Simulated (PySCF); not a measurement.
Species: C7H14N2.
SMILES with atom numbers: `[CH2:1]=[CH:2][N:3]([CH:4]1[CH2:5][CH2:6]1)[N:7]([CH3:8])[CH3:9]` (hydrogens: H10, H11 on C1; H12 on C2; H13 on C4; H14, H15 on C5; H16, H17 on C6; H18, H19, H20 on C8; H21, H22, H23 on C9)

Cartesian coordinates in Å at the GFN2-xTB level; atoms count from 1:
```
atom  x, y, z in Å
C1    -1.083   -2.359    0.602
C2    -0.025   -1.585    0.380
N3    -0.048   -0.238    0.095
C4    -1.280    0.385   -0.262
C5    -2.135    0.951    0.839
C6    -1.390    1.866   -0.081
N7     1.102    0.419   -0.377
C8     2.114    0.563    0.650
C9     1.630   -0.132   -1.611
H10   -0.954   -3.392    0.865
H11   -2.091   -1.991    0.549
H12    0.973   -1.995    0.461
H13   -1.794   -0.063   -1.112
H14   -1.773    0.843    1.850
H15   -3.207    0.878    0.746
H16   -0.520    2.376    0.301
H17   -1.944    2.430   -0.815
H18    1.639    0.920    1.561
H19    2.839    1.303    0.313
H20    2.649   -0.371    0.874
H21    2.368    0.563   -2.008
H22    0.817   -0.228   -2.328
H23    2.107   -1.114   -1.483
```

Computed at PBE0/pcSseg-1 (PySCF, non-relativistic), with Q(14N) = 0.02044 b: N3, 14N (I = 1): χzz = -6.757 MHz, η = 0.332; N7, 14N (I = 1): χzz = -7.490 MHz, η = 0.377.

(1) Find the zero-field quadrupole resonance frequencies of 14N at N3.

(2) Where would the pure quadrupole (NQR) lines of 14N at N7 fall for the rigid, isolated species?

## Answers

(1) From ν± = (3/4)|χ|(1 ± η/3) and ν0 = |χ|η/2: ν+ 5.629 MHz, ν− 4.506 MHz, ν0 1.123 MHz (hydrazine nitrogen).

(2) From ν± = (3/4)|χ|(1 ± η/3) and ν0 = |χ|η/2: ν+ 6.323 MHz, ν− 4.912 MHz, ν0 1.411 MHz (hydrazine nitrogen).

In a crystal, neighbours and librations shift these lines. GFN2-xTB bond lengths can be off by several hundredths of an ångström, more for odd bonds, and the gradients follow them. The basis is small and wasn't made for field gradients, so the couplings can be 20 % off.

The run behind these numbers computed NMR shieldings as well. Cost: about 2.2 min of CPU time on one thread; the machine was shared, so the figure is rough.

One conformer stands for the species.
